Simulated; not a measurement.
Reactions of CH₄NSb, SMILES `C=[N][SbH2]`.

Calculated with an electronic-structure code (gas phase, PBE0-D4/def2-TZVP geometries, no zero-point term in ΔE). CCSD(T)/CBS adds triple-zeta CCSD(T) − MP2 to the extrapolated MP2 energy (def2 sets, frozen cores). This one scheme is used for every species. Elements past krypton have def2 core potentials. For I, Sb, Te outer-core shells are correlated without core-valence functions, which leaves a few kJ/mol of doubt a bond.

(1) Order these by ΔE at CCSD(T)/CBS, lowest first. (An estimate is asked.)
A. `C=[N][SbH2]` + dimethylamine → `C[N](C)[SbH2]` + `C=N`
B. `C=[N][SbH2]` + H₂Te → `[SbH2][TeH]` + `C=N`
C. `C=[N][SbH2]` + HI → `[SbH2][I]` + `C=N`

Largest T1 diagnostic: 0.015, for `C=[N][SbH2]`.

## Answers

(1) C (-112.8 kJ/mol), B (-103.1 kJ/mol), A (+7.2 kJ/mol).

Wall times of runs on species here: PBE0-D4/def2-TZVP vibrational analysis (8 runs), 1.5 s to 2.8 min each. They ran on 2 to 4 threads of Arm Neoverse V1 or Arm Neoverse V2 (where recorded). Some shared hosts; development build.
